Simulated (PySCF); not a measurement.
Isomers of C5H6F3N.

All values: PBE0/pcSseg-1 (PySCF) at GFN2-xTB geometries, gas phase, one conformer each.

Question: Rank by HOMO energy, lowest first.
A. `[H]/[N:5]=[C:4](/[CH2:3][CH:2]=[CH2:1])[C:6]([F:7])([F:8])[F:9]` with C1–C2–C3–C4 -115°, C2–C3–C4–N5 -119°
B. `[H]/[N:3]=[C:2](/[CH3:1])[CH2:4][C:5]([F:6])=[C:7]([F:8])[F:9]` with C1–C2–C4–C5 85°, C2–C4–C5–F6 -80°
C. `FC(F)(F)C1=NCCC1`
D. `[H]/N=C1\CC[C@H]1C(F)(F)F`

Answer: C (-8.15 eV), A (-7.80 eV), D (-7.63 eV), B (-7.13 eV).

Question: Rank by the lowest IAO charge on any atom, highest value first.
A. `[H]/[N:4]=[C:3](\[CH:2]=[CH2:1])[CH2:5][C:6]([F:7])([F:8])[F:9]` with C1–C2–C3–N4 25°, C2–C3–C5–C6 64°
B. `[H]/[N:3]=[C:2](/[CH3:1])[CH2:4][C:5]([F:6])=[C:7]([F:8])[F:9]` with C1–C2–C4–C5 85°, C2–C4–C5–F6 -80°
C. `[H]/[N:5]=[C:4](/[CH2:3][CH:2]=[CH2:1])[C:6]([F:7])([F:8])[F:9]` with C1–C2–C3–C4 -115°, C2–C3–C4–N5 -119°
D. `FC(F)(F)C1=NCCC1`
E. `[CH:1]#[C:2][C@:3]([CH3:4])([NH2:5])[C:6]([F:7])([F:8])[F:9]` with C2–C3–N5–H -59° and 62°

Answer: D (-0.307 e), C (-0.404 e), A (-0.431 e), B (-0.446 e), E (-0.560 e).

All values together:

```csv
SMILES,μ (D),HOMO (eV),LUMO (eV),lowest IAO charge (e),highest IAO charge (e),lowest Hirshfeld charge (e),highest Hirshfeld charge (e)
FC(F)(F)C1=NCCC1,3.65,-8.15,-0.78,-0.307 (C),+0.800 (C),-0.148 (N),+0.257 (C)
[H]/N=C1\CC[C@H]1C(F)(F)F,3.73,-7.63,-0.59,-0.424 (N),+0.812 (C),-0.232 (N),+0.261 (C)
[H]/N=C/C(=C)CC(F)(F)F,3.33,-7.86,-1.53,-0.438 (N),+0.813 (C),-0.205 (N),+0.261 (C)
[H]/N=C(\C=C)CC(F)(F)F,2.82,-7.84,-1.64,-0.431 (N),+0.810 (C),-0.222 (N),+0.262 (C)
[H]/N=C(/CC=C)C(F)(F)F,0.70,-7.80,-1.14,-0.404 (N),+0.768 (C),-0.208 (N),+0.257 (C)
[H]/N=C(/C)CC(F)=C(F)F,2.12,-7.13,-0.37,-0.446 (C/N),+0.498 (C),-0.238 (N),+0.142 (C)
C#C[C@](C)(N)C(F)(F)F,2.84,-7.59,0.63,-0.560 (N),+0.807 (C),-0.227 (N),+0.261 (C)
N[C@@H]1CC=C1C(F)(F)F,3.98,-7.06,-0.66,-0.563 (N),+0.800 (C),-0.237 (N),+0.255 (C)
```

Conformers: `[H]/[N:4]=[CH:3]/[C:2](=[CH2:1])[CH2:5][C:6]([F:7])([F:8])[F:9]` with C1–C2–C3–N4 174°, C1–C2–C5–C6 77°; `[H]/[N:4]=[C:3](\[CH:2]=[CH2:1])[CH2:5][C:6]([F:7])([F:8])[F:9]` with C1–C2–C3–N4 25°, C2–C3–C5–C6 64°; `[H]/[N:5]=[C:4](/[CH2:3][CH:2]=[CH2:1])[C:6]([F:7])([F:8])[F:9]` with C1–C2–C3–C4 -115°, C2–C3–C4–N5 -119°; `[H]/[N:3]=[C:2](/[CH3:1])[CH2:4][C:5]([F:6])=[C:7]([F:8])[F:9]` with C1–C2–C4–C5 85°, C2–C4–C5–F6 -80°; `[CH:1]#[C:2][C@:3]([CH3:4])([NH2:5])[C:6]([F:7])([F:8])[F:9]` with C2–C3–N5–H -59° and 62°; `[NH2:1][C@@H:2]1[CH2:3][CH:4]=[C:5]1[C:6]([F:7])([F:8])[F:9]` with H–N1–C2–C3 50° and -73°.

Run times: 8 timed runs behind this (PBE0/pcSseg-1 NMR shielding; inputs of 15 atoms) needed 22 to 54 s of wall time each (median 30 s), on one thread of Arm Neoverse N1 (where recorded). Some hosts were shared with other jobs, which can slow a run.
